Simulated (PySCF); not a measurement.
**Structure from NMR data**

Molecular formula: C$_{5}$H$_{8}$N$_{2}$. Simulated spectra:

$^{1}$H NMR (600 MHz, computed): δ 7.00 (m, 1H), 6.63 (m, 1H), 3.69 (s, 3H), 2.38 (s, 3H).

$^{13}$C{$^{1}$H} NMR (computed): δ 146.5 (C), 139.6 (CH), 119.6 (CH), 33.6 (CH3), 16.6 (CH3).

Computational details: geometry: GFN2-xTB, σ from GIAO-PBE0/pcSseg-1, in PySCF 2.14.0 with density-fitted response routines (no solvent model, non-relativistic, equivalent nuclei averaged, a single conformation).

δ = σ(ref) − σ, references computed at the same level: $^{1}$H (σref 31.72), $^{13}$C (σref 186.93) against TMS.

Which candidate is it?
A. C=CN1CCC=N1
B. C/N=C\C#CCN
C. CCn1cccn1
D. C=C[C@@H]1C=NNC1
E. Cc1cn(C)cn1

## Answers

E. 

- Rings plus π bonds: 3 (1 ring in the answer).
- 5 carbon signals for 5 carbons: no two carbons are equivalent.
- Carbon types of the structure: 1 × C, 2 × CH, 2 × CH3, which accounts for all hydrogens.
- δC 146.5: substituted aromatic carbon next to a ring nitrogen.
- δC 139.6: aromatic CH between two ring heteroatoms.
- δC 119.6: aromatic CH next to a ring nitrogen.
- δH 6.63: hydrogen on an aromatic CH next to a ring nitrogen; aromatic region.
- δH 3.69: hydrogen on a methyl carbon bonded to N; its carbon carries N, which withdraws density.

The others: C=C[C@@H]1C=NNC1 would give 7 signals for carbon-bound and other non-exchanging H, not 4; C/N=C\C#CCN would give 3 signals for carbon-bound and other non-exchanging H, not 4; CCn1cccn1 would give 5 signals for carbon-bound and other non-exchanging H, not 4; C=CN1CCC=N1 would give 6 signals for carbon-bound and other non-exchanging H, not 4.

Shifts are as computed. Against solution values, carbons near 30 ppm lie about +3 ppm off and those near 130 ppm about +5 ppm. Of 1211 compounds with measured shifts, 218 miss one by over three times the rms of a fit or turn the order of signals round; such compounds aren't used in these exercises. Multiplicities follow the n + 1 count of equivalent neighbours, as no J values were calculated; m marks all less simple cases, F and P coupling included.

Run times: 5 timed runs behind this (PBE0/pcSseg-1 NMR shielding; inputs of 15 atoms) took 14 to 18 s of wall time each (median 17 s), on one thread of Arm Neoverse V1 or Arm Neoverse V2 (where recorded). Some hosts were shared with other jobs, which can slow a run.
